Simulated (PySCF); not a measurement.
A series of related molecules.

All values: PBE0/pcSseg-1 (PySCF) at GFN2-xTB geometries, gas phase, one conformer each.

**Question.** Rank by HOMO–LUMO gap, lowest first.
A. `O(C=O)[SiH2]/C(=C/C)C`
B. `CS/C(C)=C(/C)[SiH2]OC=O`
C. `[SiH2](OC(=O)C)C(=C(C)C)C`
D. `CC(C)[C@@H](C)[SiH2]OC=O`
E. `CC1=C(C)[SiH2]OC(=O)C1`

**Answer.** B (5.69 eV), E (6.57 eV), C (6.79 eV), A (7.04 eV), D (8.14 eV).

**Question.** Rank by the highest Hirshfeld charge on any atom, lowest value first.
A. `CC1=C(C)[SiH2]OC(=O)C1`
B. `CC(C)=C([SiH3])[SiH2]OC=O`
C. `CSC([SiH2]OC=O)=C(C)C`

**Answer.** C (+0.376 e), B (+0.392 e), A (+0.406 e).

All values together:

```csv
SMILES,change,formula,μ (D),HOMO (eV),LUMO (eV),lowest IAO charge (e),highest IAO charge (e),lowest Hirshfeld charge (e),highest Hirshfeld charge (e)
CC(C)=C(C)[SiH2]OC=O,parent,C6H12O2Si,2.67,-6.99,-0.22,-0.567 (O),+0.945 (Si),-0.253 (O),+0.386 (Si)
CC(C)[C@@H](C)[SiH2]OC=O,H2 added to a C-C multiple bond,C6H14O2Si,1.78,-8.18,-0.04,-0.568 (O),+0.947 (Si),-0.249 (O),+0.399 (Si)
CC(C)=C([SiH3])[SiH2]OC=O,C replaced by Si,C5H12O2Si2,2.76,-7.48,-0.82,-0.596 (C),+0.943 (Si),-0.218 (O),+0.392 (Si)
C/C=C(\C)[SiH2]OC=O,terminal C group replaced by H,C5H10O2Si,3.21,-7.30,-0.25,-0.571 (O),+0.970 (Si),-0.252 (O),+0.391 (Si)
CC1=C(C)[SiH2]OC(=O)C1,ring closed by a new C-C bond,C6H10O2Si,4.82,-7.17,-0.60,-0.582 (O),+0.989 (Si),-0.270 (O),+0.406 (Si)
C/C([SiH3])=C(/C)[SiH2]OC=O,C replaced by Si,C5H12O2Si2,1.92,-7.39,-0.75,-0.565 (O),+0.938 (Si),-0.247 (O),+0.394 (Si)
CSC([SiH2]OC=O)=C(C)C,S inserted into a C-C bond,C6H12O2SSi,3.21,-6.41,-0.77,-0.576 (O),+0.945 (Si),-0.249 (O),+0.376 (Si)
CC(=O)O[SiH2]C(C)=C(C)C,H on C replaced by CH3,C7H14O2Si,1.79,-6.85,-0.05,-0.582 (O),+0.951 (Si),-0.255 (O),+0.378 (Si)
CS/C(C)=C(/C)[SiH2]OC=O,S inserted into a C-C bond,C6H12O2SSi,4.01,-6.64,-0.95,-0.573 (O),+0.948 (Si),-0.251 (O),+0.370 (Si)
```

Conformers: `[CH3:1][C:2]([CH3:3])=[C:4]([CH3:5])[SiH2:6][O:7][CH:8]=[O:9]` with C2–C4–Si6–O7 -171°, C4–Si6–O7–C8 -77°, Si6–O7–C8–O9 -1°; `[CH3:1][CH:2]([CH3:3])[C@@H:4]([CH3:5])[SiH2:6][O:7][CH:8]=[O:9]` with C1–C2–C4–C5 64°, C2–C4–Si6–O7 32°, C4–Si6–O7–C8 62°, Si6–O7–C8–O9 2°; `[CH3:1][C:2]([CH3:3])=[C:4]([SiH3:5])[SiH2:6][O:7][CH:8]=[O:9]` with C2–C4–Si6–O7 -102°, C4–Si6–O7–C8 -35°, Si6–O7–C8–O9 0°; `[CH3:1]/[CH:2]=[C:3](\[CH3:4])[SiH2:5][O:6][CH:7]=[O:8]` with C2–C3–Si5–O6 -1°, C3–Si5–O6–C7 179°, Si5–O6–C7–O8 0°; `[CH3:1][C:2]1=[C:3]([CH3:4])[SiH2:5][O:6][C:7](=[O:8])[CH2:9]1` with C2–C3–Si5–O6 -23°, C3–Si5–O6–C7 18°, Si5–O6–C7–O8 -167°, O6–C7–C9–C2 -47°; `[CH3:1]/[C:2]([SiH3:3])=[C:4](/[CH3:5])[SiH2:6][O:7][CH:8]=[O:9]` with C2–C4–Si6–O7 163°, C4–Si6–O7–C8 77°, Si6–O7–C8–O9 0°; `[CH3:1][S:2][C:3]([SiH2:4][O:5][CH:6]=[O:7])=[C:8]([CH3:9])[CH3:10]` with C1–S2–C3–Si4 73°, S2–C3–Si4–O5 -124°, C3–Si4–O5–C6 -178°, Si4–O5–C6–O7 1°; `[CH3:1][C:2](=[O:3])[O:4][SiH2:5][C:6]([CH3:7])=[C:8]([CH3:9])[CH3:10]` with C1–C2–O4–Si5 179°, C2–O4–Si5–C6 72°, O4–Si5–C6–C7 -4°; `[CH3:1][S:2]/[C:3]([CH3:4])=[C:5](/[CH3:6])[SiH2:7][O:8][CH:9]=[O:10]` with C1–S2–C3–C4 -79°, C3–C5–Si7–O8 -69°, C5–Si7–O8–C9 -177°, Si7–O8–C9–O10 1°.

**Question.** Give the shifts from the parent, `CC(C)=C(C)[SiH2]OC=O`.

**Answer.** 
```
                     SMILES  change in μ (D)  change in HOMO (eV)  change in LUMO (eV)
   CC(C)[C@@H](C)[SiH2]OC=O            -0.89                -1.19                +0.18
  CC(C)=C([SiH3])[SiH2]OC=O            +0.09                -0.49                -0.60
        C/C=C(\C)[SiH2]OC=O            +0.54                -0.31                -0.03
     CC1=C(C)[SiH2]OC(=O)C1            +2.15                -0.18                -0.38
C/C([SiH3])=C(/C)[SiH2]OC=O            -0.75                -0.40                -0.53
      CSC([SiH2]OC=O)=C(C)C            +0.54                +0.58                -0.55
    CC(=O)O[SiH2]C(C)=C(C)C            -0.88                +0.14                +0.17
    CS/C(C)=C(/C)[SiH2]OC=O            +1.34                +0.35                -0.73
```

Cost: 9 timed runs behind this (PBE0/pcSseg-1 NMR shielding; inputs of 18 to 24 atoms) needed 39 s to 1.7 min of wall time each (median 67 s), on one thread of Arm Neoverse N1 or Arm Neoverse V2. The hosts were shared with other jobs, which can slow a run.
